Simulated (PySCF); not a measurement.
C₂H₄NO (SMILES CC([NH-])=O), charge -1, singlet, geometry from GFN2-xTB.

PySCF was given this input:
```python
from pyscf import gto, scf, dft

mol = gto.Mole()
mol.atom = '''
    O     0.44102955    1.19748662    0.47680953
    C     0.16163575    0.06201656    0.02088216
    N     0.95199448   -0.88773121   -0.38661403
    C    -1.33545762   -0.32173137   -0.09676049
    H    -1.85084567    0.40012995   -0.73220856
    H    -1.43095332   -1.31866720   -0.52101978
    H    -1.79883849   -0.29696355    0.89081905
    H     1.93137104   -0.59198498   -0.29049862
'''
mol.basis = '6-311++g**'
mol.charge = -1
mol.verbose = 4
mol.build()

mf = dft.RKS(mol)
mf.xc = 'camb3lyp'
mf = mf.density_fit(auxbasis='def2-universal-jkfit')
mf.kernel()
mf.analyze()
```

Problem. What number of basis functions does DF-CAMB3LYP/6-311++G** in PySCF give?

Solution. 116

Problem. Predict the nuclear repulsion energy from DF-CAMB3LYP/6-311++G**.

Solution. 113.0465 Eh

Problem. Predict the HOMO-LUMO gap from DF-CAMB3LYP/6-311++G**.

Solution. 5.87 eV. The anion's LUMO lies above zero, so it is an unbound level whose energy depends on the basis's diffuse functions, and the gap is no physical excitation energy.

Problem. Give the HOMO energy at the level DF-CAMB3LYP/6-311++G**.

Solution. -2.14 eV
